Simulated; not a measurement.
All-electron atom: Po II in [Hg] 6p3. Method: scalar-relativistic Kohn-Sham, SCAN, spin-unpolarised, spherical densities, finite nucleus; meta-GGA in the generalised Kohn-Sham scheme; Fermi nuclear charge, rms radius 5.5628 fm; computed with a radial shooting solver on a logarithmic mesh with Libxc functionals. Some entries of the table are withheld. Estimate them.

orbital,occ.,eigenvalue (Ry),<r^2> (bohr^2)
1s,2,-6859.484,0.0003356
2s,2,-1240.886,0.005071
2p,6,-1058.588,0.004358
3s,2,(1),0.03253
3p,6,-250.5127,0.03393
3d,10,-198.7294,0.02818
4s,2,-71.40892,0.1543
4p,6,-54.24463,0.1771
4d,10,-34.77789,0.1978
4f,14,-13.49405,(2)
5s,2,(3),0.7362
5p,6,(4),0.9542
5d,10,-3.12709,1.582
6s,2,-1.86080,4.582
6p,3,-0.96332,7.766

Answer. 
(1) 3s eigenvalue (Ry): -302.6818
(2) 4f <r^2> (bohr^2): 0.2191
(3) 5s eigenvalue (Ry): -13.48830
(4) 5p eigenvalue (Ry): -8.61418

Cost: the run behind this took 0.15 s on one thread (processor not recorded).
